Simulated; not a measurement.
# Which is lower?

Two relaxed structures of CHCl2Si (charge -1), singlet (PBE0-D4/def2-TZVPD; forces vanish, vibrations not checked).

A:

```xyz
5
angstrom
Si 0.1834 0.8265 1.0520
C -0.1132 -0.5164 -0.0365
Cl 1.3060 -0.2944 2.6036
Cl -1.0107 -0.2741 -1.5482
H 0.1787 -1.5585 0.0565
```

B:

```
5
angstrom
Si -0.0886 1.4224 0.3826
C 0.1782 -0.3173 0.2137
Cl 1.0287 -1.2483 1.4600
Cl -0.2908 -1.4122 -1.0953
H -0.8275 1.5555 -0.9610
```

Computed with an electronic-structure code (basis: def2-TZVPPD); correlated methods freeze the cores. B3LYP uses VWN-RPA correlation.

Task: Which structure is lower at CCSD(T), and by how much? (To be estimated.)

Result: Computed: A, by 183.3 kJ/mol (electronic energy, against the other). By their contacts, A is CHCl₂Si ([Cl][CH][Si][Cl]), total charge -1 and B is CHCl₂Si ([SiH][C]([Cl])[Cl]), total charge -1.

All methods give the same order:

| method | E(B) − E(A) (kJ/mol) |
| --- | --- |
| PBE-D4 | 173.3 |
| r2SCAN-D4 | 181.3 |
| PBE0-D4 | 182.6 |
| B3LYP-D4 | 185.8 |
| wB97M-V | 191.6 |
| HF | 209.2 |
| MP2 | 186.5 |
| CCSD | 189.0 |
| CCSD(T) | 183.3 |

T1 diagnostic: at most 0.018. The restricted Hartree–Fock reference is unstable towards an unrestricted one at one or more of these structures.

Labels in which every atom is bracketed show which atoms are joined, not bond orders.

For scale, one of the runs: CCSD(T)/def2-TZVPPD, 204 basis functions, launched by `dft run in.yaml --threads 2 --pin off --events-out ev --progress --plain --max-ram 4352MiB`. Hardware: 2 CPU threads of an Arm Neoverse V1, shared host. Wall time 75 s; peak host memory 2.4 GiB.
